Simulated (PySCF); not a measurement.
Members of one series of related molecules.

All values: PBE0/def2-SVPD (PySCF) at GFN2-xTB geometries, gas phase, one conformer each. Core orbitals are frozen in the response; Δα² is half the sum of the squared differences of the principal polarisabilities.

**Question.** Rank by HOMO energy, lowest first.
A. `c1(ncccc1)SC`
B. `C[S@@](=O)C1=CC=CC=N1`
C. `CCC1=CC=CC=N1`
D. `[SiH3]Sc1ccccn1`
E. `Fc1ccccn1`

**Answer.** E (-7.75 eV), C (-7.26 eV), B (-6.84 eV), D (-6.67 eV), A (-6.28 eV).

**Question.** Rank by HOMO–LUMO gap, lowest first.
A. `[SiH3]Cc1ccccn1`
B. `CC(=O)c1ccccn1`
C. `Fc1ccccn1`
D. `CSc1ccccn1`
E. `C/N=C/C1=CC=CC=N1`

**Answer.** B (5.26 eV), D (5.44 eV), E (5.72 eV), A (6.38 eV), C (6.60 eV).

**Question.** Rank by polarisability anisotropy Δα, highest first.
A. `[F:1][CH:2]([F:3])[O:4][c:5]1[cH:6][cH:7][cH:8][cH:9][n:10]1` with F1–C2–O4–C5 122°, C2–O4–C5–C6 179°
B. `[CH3:1][CH2:2][c:3]1[cH:4][cH:5][cH:6][cH:7][n:8]1` with C1–C2–C3–C4 -85°
C. `[CH3:1][S@@:2](=[O:3])[c:4]1[cH:5][cH:6][cH:7][cH:8][n:9]1` with C1–S2–C4–C5 -116°
D. `[CH3:1]/[N:2]=[CH:3]/[c:4]1[cH:5][cH:6][cH:7][cH:8][n:9]1` with N2–C3–C4–C5 -1°
E. `[OH:1][CH2:2][c:3]1[cH:4][cH:5][cH:6][cH:7][n:8]1` with H–O1–C2–C3 0°, O1–C2–C3–C4 180° (2-pyridinemethanol)
F. `[SiH3:1][CH2:2][c:3]1[cH:4][cH:5][cH:6][cH:7][n:8]1` with Si1–C2–C3–C4 -87°

**Answer.** D (11.96 Å³), C (7.77 Å³), F (7.48 Å³), A (6.96 Å³), E (6.71 Å³), B (6.44 Å³).

All values together:

```tsv
SMILES	formula	μ (D)	HOMO (eV)	LUMO (eV)	α (Å³)	Δα (Å³)	electrons	α per electron (Å³)
[SiH3]Sc1ccccn1	C5H7NSSi	3.93	-6.67	-1.38	16.63	10.17	74	0.225
[SiH3]Cc1ccccn1	C6H9NSi	1.83	-7.15	-0.77	15.17	7.48	66	0.230
CC(=O)c1ccccn1	C7H7NO	3.36	-7.24	-1.99	13.19	8.41	64	0.206
C[S@@](=O)c1ccccn1	C6H7NOS	3.81	-6.84	-1.38	14.77	7.77	74	0.200
CCc1ccccn1	C7H9N	1.84	-7.26	-0.70	12.79	6.44	58	0.221
OCc1ccccn1	C6H7NO	3.89	-7.36	-1.06	11.68	6.71	58	0.201
CSc1ccccn1	C6H7NS	1.29	-6.28	-0.84	14.57	9.69	66	0.221
C/N=C/c1ccccn1	C7H8N2	1.01	-7.28	-1.56	14.90	11.96	64	0.233
FC(F)Oc1ccccn1	C6H5F2NO	4.28	-7.63	-1.31	11.92	6.96	74	0.161
Fc1ccccn1	C5H4FN	3.36	-7.75	-1.15	9.09	5.25	50	0.182
```

Conformers: `[SiH3:1][S:2][c:3]1[cH:4][cH:5][cH:6][cH:7][n:8]1` with Si1–S2–C3–C4 180°; `[SiH3:1][CH2:2][c:3]1[cH:4][cH:5][cH:6][cH:7][n:8]1` with Si1–C2–C3–C4 -87°; `[CH3:1][C:2](=[O:3])[c:4]1[cH:5][cH:6][cH:7][cH:8][n:9]1` with C1–C2–C4–C5 180°; `[CH3:1][S@@:2](=[O:3])[c:4]1[cH:5][cH:6][cH:7][cH:8][n:9]1` with C1–S2–C4–C5 -116°; `[CH3:1][CH2:2][c:3]1[cH:4][cH:5][cH:6][cH:7][n:8]1` with C1–C2–C3–C4 -85°; `[OH:1][CH2:2][c:3]1[cH:4][cH:5][cH:6][cH:7][n:8]1` with H–O1–C2–C3 0°, O1–C2–C3–C4 180°; `[CH3:1][S:2][c:3]1[cH:4][cH:5][cH:6][cH:7][n:8]1` with C1–S2–C3–C4 180°; `[CH3:1]/[N:2]=[CH:3]/[c:4]1[cH:5][cH:6][cH:7][cH:8][n:9]1` with N2–C3–C4–C5 -1°; `[F:1][CH:2]([F:3])[O:4][c:5]1[cH:6][cH:7][cH:8][cH:9][n:10]1` with F1–C2–O4–C5 122°, C2–O4–C5–C6 179°.

**Question.** How closely does the mean polarisability follow the number of electrons in this set?

**Answer.** The correlation coefficient is 0.71; α per electron runs from 0.161 to 0.233 Å³.

Run times: 10 timed runs behind this (TDDFT PBE0/def2-SVPD; inputs of 11 to 17 atoms) took 22 to 53 s of wall time each (median 47 s), on one thread (processor not recorded).
